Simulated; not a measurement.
Isomers of C$_{2}$H$_{6}$N$_{4}$PdS$_{2}$ (singlet), relaxed with PBE0-D4/def2-SVP; total energies from the program at B2PLYP/def2-TZVP.

```tsv
isomer	description	energy (Eh)
A	point group C2h; 2 × C–S 1.67 Å; 2 × Pd–S 2.37 Å; 2 × C–N 1.17 Å; 2 × N–Pd 2.06 Å; 6 × H–N 1.02 to 1.03 Å	-1222.74334
B	point group C2; 2 × C–S 1.68 Å; 2 × Pd–S 2.33 Å; 2 × N–Pd 2.11 Å; 2 × C–N 1.17 Å; 6 × H–N 1.02 to 1.03 Å	-1222.73520
```

In the def2 sets Pd takes a core potential; there is no spin–orbit coupling. Correlated methods freeze 16 core orbitals; core or outer-core shells of Pd are correlated, in sets that lack core-valence functions.

Task: Work out the relative energies (1 Eh = 2625.5 kJ/mol) and the Boltzmann populations at 500 K from electronic energies alone (R = 8.314 J/mol/K).

Result: ΔE: A 0.0, B 21.4 kJ/mol. RT = 4.16 kJ/mol. Factors exp(−ΔE/RT): A 1, B 0.00583; sum 1.006. Populations: A 99.4 %, B 0.6 %. Zero-point energy, vibrational entropy and symmetry numbers are left out and can shift these; an error of 4 kJ/mol changes a ratio by a factor of 2.6. Over the other density-functional and correlated levels in def2 sets, the gap between A and B ranges from 20 to 28 kJ/mol.

Run times: two timed runs behind this (inputs of 15 atoms) took 21 s of wall time each, on 4 threads of Arm Neoverse V1. Launch command: `dft run in.yaml --threads 4 --pin off --events-out ev --progress --plain --max-ram 4787MiB`. The hosts were shared, so the times are rough. The program was a development build.
